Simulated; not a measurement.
Reaction (ligand exchange at a B–C bond): `BC(C)F` + `[CH3][Al]([CH3])[NH2]` → `B[NH][Al]([CH3])[CH3]` + `CCF`

Computed with an electronic-structure code on PBE0-D4/def2-TZVP structures; ΔE is electronic, products minus reactants. CCSD(T)/CBS is the MP2 limit (def2-TZVPP, def2-QZVPP) plus CCSD(T) − MP2 in def2-TZVPP, frozen cores. Functionals use def2-TZVPP. B3LYP here is the variant with VWN-RPA as its local correlation; programs differ in this. Each species was taken in one conformer, which may not be the lowest.

| level | ΔE (kJ/mol) | difference from CCSD(T)/CBS |
| --- | --- | --- |
| r2SCAN-D4 | -139.9 | -0.1 |
| PBE0-D4 | -140.6 | -0.8 |
| PBE0 | -140.0 | -0.2 |
| B3LYP | -140.8 | -1.0 |
| SCS-MP2/def2-TZVPP | -144.3 | -4.5 |
| CCSD/def2-TZVPP | -141.9 | -2.1 |
| HF/def2-QZVPP | -141.2 | -1.4 |
| MP2/def2-QZVPP | -143.2 | -3.4 |
| SCS-MP2/def2-QZVPP | -142.4 | -2.6 |
| HF/CBS(def2) | -141.1 | -1.3 |
| CCSD(T)/CBS | -139.8 | 0 |

Largest T1 diagnostic among the species: 0.011.

CCSD(T)/CBS has its own doubt, a few kJ/mol and more with outer-core shells, so smaller differences from it don't rank the levels.

Wall times of runs on species here (8 to 14 atoms): PBE0-D4/def2-TZVPP single point (4 runs), 1.6 to 3.6 s each; PBE0-D4/def2-TZVP vibrational analysis (3 runs), 30 s to 1.9 min each. They ran on 2 to 4 threads of Arm Neoverse V1 or Arm Neoverse V2 (where recorded). Some hosts were shared with other jobs. The program was a development build.
